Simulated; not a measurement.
# One elementary step

Start structure (C2H10OSi, closed shell), relaxed at PBE0-D4/def2-TZVP:

Si1  (-0.837, 0.821, 0.540)
C2  (-0.426, -0.565, -0.648)
C3  (0.155, -0.077, -1.972)
H4  (-1.848, 1.745, -0.046)
H5  (0.375, 1.635, 0.852)
H6  (-1.384, 0.303, 1.826)
H7  (0.794, -0.859, 2.892)
O8  (1.527, -0.852, 2.272)
H9  (0.277, -1.230, -0.137)
H10  (-1.337, -1.147, -0.822)
H11  (-0.539, 0.584, -2.498)
H12  (1.083, 0.481, -1.819)
H13  (0.384, -0.911, -2.640)
H14  (1.776, 0.073, 2.200)
(Å)

The step: C₂H₈Si (CC[SiH3]) + H₂O → SiH₄O ([OH][SiH3]) + C₂H₆ (CC); bonds formed: Si1–O8, C2–H7; bonds broken: Si1–C2, H7–O8. Computed with an electronic-structure code (basis: def2-TZVPP and def2-QZVPP); correlated methods freeze the cores. Extrapolation: Hartree–Fock as exp(−7.88 √X), correlation as X^−2.97. Energies below are by CCSD(T) at an estimated basis limit (MP2 extrapolated from triple and quadruple zeta, plus CCSD(T) − MP2 in triple zeta).

**Question.** What are the electronic barrier and the energy of the step, from the start structure to the end structure? (Judge from chemistry; the value comes from the calculation.)

**Answer.** The calculation gives: Barrier 50.26 kcal/mol; step energy -21.77 kcal/mol (downhill); reverse barrier, their difference, 72.03 kcal/mol. Barrier and step energy count from the start structure, the reverse barrier from the end structure.

The saddle point: One imaginary mode of 1341i cm⁻¹.
```
  pair  start (Å)  saddle (Å)  end (Å)
Si1–O8       3.37        1.90     1.65
 C2–H7       3.76        1.42     1.09
Si1–C2       1.87        2.20     4.17
 H7–O8       0.96        1.18     2.95
```

Zero-point energy (harmonic, PBE0-D4): ZPE is 70.87 kcal/mol at the start and 69.50 kcal/mol at the saddle, so the barrier goes from 50.26 to 48.89 kcal/mol.

T1 diagnostic: at most 0.011.

Labels in which every atom is bracketed show which atoms are joined, not bond orders.

For scale, one of the runs: CCSD(T)/def2-TZVPP, 275 basis functions, launched by `dft run in.yaml --threads 8 --pin off --events-out ev --progress --plain --max-ram 19148MiB`. Time: 100 s of wall clock on 8 CPU threads of an Arm Neoverse V1; the host was shared. Peak host memory: 7.6 GiB.
